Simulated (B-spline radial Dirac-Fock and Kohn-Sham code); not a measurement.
Z = 87 (francium), transition energy 2000 keV. These are calculated numbers from an atomic code on a B-spline grid; the model is a Dirac-Hartree-Slater potential of the neutral atom with a Latter tail (no hole, which puts coefficients of high multipoles low close above an edge), finite nucleus with surface currents. Subshells that would emit electrons below 1 keV are left out, and so is internal pair formation.

Q: A pure transition shows α(K) = 0.00352, L1/L2 = 11.0 and L1/L3 = 142. What is its multipolarity?
A. E1
B. E4
C. M4
D. M3
E. M1
F. E2
G. M2
H. E3

A: E. For comparison, α(K), L1/L2, L1/L3 are E1 0.000788, 16.5, 27.9; E2 0.00193, 7.23, 36.9; E3 0.00374, 4.16, 39.0; E4 0.00631, 2.91, 35.4; M2 0.00839, 9.01, 148; M3 0.0136, 7.11, 76.7; M4 0.0203, 5.77, 36.6.
